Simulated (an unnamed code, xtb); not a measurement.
One start relaxed at several levels (xtb for GFN2-xTB, else the unnamed code in def2-TZVP; the unnamed code runs restricted): C2H8AlN (intended: SMILES C[CH2][AlH][NH2]), torsions set: C1-C2-Al3-N4 = 180 deg, H5-C1-C2-Al3 = 60 deg, C2-Al3-N4-H11 = 180 deg.

```xyz
12

C     -0.2580     0.7372     1.7864
C      0.3098     0.8082     0.3759
Al    -0.0624    -0.8713    -0.6454
N      0.5441    -1.0442    -2.4485
H      0.2032    -0.1146     2.3291
H     -1.3576     0.5826     1.7524
H     -0.0338     1.6739     2.3401
H     -0.1472     1.6618    -0.1676
H      1.4090     0.9581     0.4234
H     -0.8680    -2.0635     0.0461
H      0.2425    -1.9880    -2.7787
H      0.0183    -0.3403    -3.0130
```
Charge 0, spin multiplicity 1.

Bonds are judged by distance (1.2 times the sum of covalent radii, 1.32 for bridging hydrogen, 1.5 where pieces are held stiffly; atoms across a flat four-ring of two O, N, S or halogen bridges, and doubly bridged s-block atoms, are not joined).

```tsv
level	first stationary point	lowering from it (kcal/mol)	final structure	point group	Al–C bonds (Å)	Al–N bonds (Å)	C–C bonds (Å)	lowest mode (cm⁻¹)	rough cost (core-s, shared machine)
GFN2-xTB	minimum	0.0	same bonds	C1	2.008	1.776	1.538	26	-
PBE	not proven a minimum (small imaginary modes left: 12i cm⁻¹)	0.0	same bonds	C1	1.974	1.785	1.539	12i	300
PBE0	minimum	0.0	same bonds	C1	[?]	[?]	[?]	21	500
```

### Question
Estimate the withheld PBE0 entries.

### Answer

- PBE0, Al–C bonds (Å): 1.961
- PBE0, Al–N bonds (Å): 1.771
- PBE0, C–C bonds (Å): 1.530

PBE: Another start of this set ends 0.32 kcal/mol lower at this level (same bonds; that end against this one: another conformation, C–C–Al–N torsions 0° against 169°; Cs).
PBE0: Another start of this set ends 0.31 kcal/mol lower at this level (same bonds; that end against this one: another conformation, C–C–Al–N torsions 0° against 156°; Cs).
